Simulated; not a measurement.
Reaction (ligand exchange at the Si–C bond): `NC#C[SiH3]` + `N[SiH2]S` → `[SiH3]N[SiH2]S` + `C#CN`

Isolated molecules relaxed with PBE0-D4/def2-TZVP; ΔE leaves out vibrations. CCSD(T)/CBS is the MP2 limit (def2-TZVPP, def2-QZVPP) plus CCSD(T) − MP2 in def2-TZVPP, frozen cores. This one scheme is used for every species. Functionals use def2-TZVPP. Each species was taken in one conformer, which may not be the lowest.

`NC#C[SiH3]`:

```xyz
9

N     0.749   -1.445   -1.815
C     0.335   -0.655   -0.823
C    -0.089    0.063    0.058
Si   -0.715    1.133    1.370
H     1.385   -1.031   -2.479
H     0.994   -2.389   -1.560
H    -0.007    2.440    1.329
H    -0.478    0.500    2.694
H    -2.173    1.384    1.224
```

`N[SiH2]S`:

Cartesian coordinates in Å:
```
N -1.215 0.057 -0.752
Si 0.393 -0.119 -0.213
S 0.516 -0.067 1.933
H -1.757 -0.750 -1.010
H -1.797 0.824 -0.459
H 1.272 0.976 -0.694
H 0.854 -1.421 -0.755
H 1.733 0.500 1.950
```

`[SiH3]N[SiH2]S`:

Cartesian coordinates in Å:
```
Si 1.151 -1.368 -0.146
N -0.100 -0.287 -0.652
Si -0.443 1.301 -0.096
S -2.391 1.505 0.761
H 1.880 -0.710 0.965
H 0.584 -2.662 0.323
H 2.104 -1.674 -1.248
H -0.745 -0.652 -1.341
H -0.486 2.297 -1.196
H 0.620 1.631 0.882
H -2.173 0.619 1.747
```

`C#CN`:

```xyz
6

C    -0.982    0.842    0.644
C    -0.163    0.187    0.057
N     0.752   -0.499   -0.648
H    -1.706    1.418    1.167
H     1.663   -0.559   -0.219
H     0.437   -1.390   -1.001
```

**Question.** Is it downhill or uphill in electronic energy at CCSD(T)/CBS, and by how much? (An estimate is asked.)

**Answer.** Computed: Downhill: ΔE = -14.2 kJ/mol.

**Question.** What do these levels give: r2SCAN-D4, ωB97X-V, B2PLYP, PBE, MP2/def2-QZVPP, MP2/CBS(def2)? (Estimate.)

**Answer.** The program gave: r2SCAN-D4 -5.5, ωB97X-V -12.7, B2PLYP -9.6, PBE -0.9, MP2/def2-QZVPP -13.5, MP2/CBS(def2) -13.2 kJ/mol.

Largest T1 diagnostic among the species: 0.013.

The D4 term adds −5.5 kJ/mol with B3LYP and −3.1 kJ/mol with PBE0; it sums over pairs of atoms, weighted by their polarisabilities, and B3LYP, whose exchange is more repulsive, gets the larger term. From PBE to PBE0 (25 % exact exchange), in def2-TZVPP and without D4, ΔE moves by −3.7 kJ/mol.

B3LYP here is the variant with VWN-RPA as its local correlation; programs differ in this.

Wall times of runs on species here (6 to 11 atoms): PBE0-D4/def2-TZVPP single point (4 runs), 0.6 to 3.5 s each on 2 to 4 threads; r2SCAN-D4/def2-TZVPP single point (4 runs), 0.95 to 5.5 s each on 2 to 4 threads; MP2/def2-QZVPP single point (3 runs), 14 to 21 s each on 2 to 4 threads; PBE0-D4/def2-TZVP relaxation (4 runs), 4.1 to 58 s each on 2 to 4 threads; PBE0-D4/def2-TZVP vibrational analysis (3 runs), 15 s to 2 min each on 2 threads; CCSD(T)/def2-QZVPP single point, 2.9 min on 2 threads. They ran on Arm Neoverse V1 or Arm Neoverse V2 (where recorded). Some hosts were shared with other jobs. The program was a development build.
